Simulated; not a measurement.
trans-Mn(CN)2(en)2 (C₆H₁₆MnN₆), relaxed as a doublet with UKS PBE-D4/def2-SVP, starting from the GFN2-xTB geometry. Force threshold 0.03 eV/Å.

Start:

```tsv
atom	x (Å)	y (Å)	z (Å)
C1	-1.7627	0.1253	-0.7518
C2	1.7672	-0.1270	0.7523
C3	-0.4035	2.0343	2.1966
C4	-0.5708	2.8268	0.8980
C5	1.0548	-2.0808	-1.9187
C6	-0.0885	-2.7776	-1.1773
Mn7	0.0022	0.0008	0.0008
N8	-2.8272	0.1968	-1.2041
N9	2.8316	-0.2107	1.2026
N10	-0.8163	0.6457	1.9643
N11	0.2486	2.2052	-0.1483
N12	0.7743	-0.6421	-1.9834
N13	-0.2003	-2.2067	0.1695
H14	-1.8360	0.6099	1.8862
H15	-0.5449	0.0715	2.7636
H16	-0.9874	2.5083	2.9990
H17	0.6537	2.0302	2.4813
H18	-1.6179	2.7796	0.5810
H19	-0.2955	3.8783	1.0663
H20	1.2343	2.4078	0.0360
H21	0.0102	2.6119	-1.0537
H22	0.0252	-0.4787	-2.6609
H23	1.6048	-0.1477	-2.3115
H24	1.1727	-2.5226	-2.9189
H25	1.9844	-2.2198	-1.3570
H26	-1.0286	-2.5855	-1.7052
H27	0.0916	-3.8624	-1.1514
H28	0.5851	-2.5351	0.7367
H29	-1.0611	-2.5354	0.6083
```

```csv
step,energy (eV),largest force component (eV/Å),SCF passes
1,-46704.1909,3.522,104
2,-46704.6432,0.530,56
3,-46704.6921,0.224,45
4,-46704.7210,0.084,43
5 (rejected),-46704.7175,0.322,40
6,-46704.7261,0.066,39
7,-46704.7286,0.069,37
8,-46704.7303,0.203,35
9,-46704.7309,0.023,41
```

Force components are those of the run's own axes.

End:

```xyz
29

C    -1.7505    0.1827   -0.8355
C     1.7511   -0.1839    0.8347
C    -0.3493    1.9120    2.1105
C    -0.5701    2.6902    0.8203
C     1.0142   -1.9485   -1.8503
C    -0.0949   -2.6581   -1.0842
Mn   -0.0001    0.0022    0.0012
N    -2.7423    0.3608   -1.4678
N     2.7498   -0.4023    1.4434
N    -0.7200    0.4990    1.8817
N     0.2132    2.0495   -0.2577
N     0.6967   -0.5044   -1.8765
N    -0.1897   -2.0387    0.2555
H    -1.7444    0.3897    1.9109
H    -0.3120   -0.0815    2.6288
H    -0.9212    2.3780    2.9443
H     0.7265    1.9225    2.3828
H    -1.6370    2.6349    0.5195
H    -0.3073    3.7622    0.9659
H     1.2061    2.3157   -0.1839
H    -0.1411    2.3734   -1.1692
H    -0.0403   -0.3080   -2.5728
H     1.5365    0.0281   -2.1411
H     1.1238   -2.3846   -2.8686
H     1.9783   -2.0676   -1.3134
H    -1.0673   -2.4978   -1.5947
H     0.1015   -3.7529   -1.0402
H     0.5740   -2.3742    0.8644
H    -1.0844   -2.2986    0.6921
```

By distances, no bond broke or formed. The bond that changes most is Mn7–N12, from 2.22 to 2.07 Å (atoms count from 1).

No frequencies were taken in this run, so the end may be a saddle point.

It took 36 s on 2 threads of AMD EPYC 7R13 on a shared host and a share (18 GiB) of an NVIDIA H100 80GB HBM3, peak host memory 1 GiB.
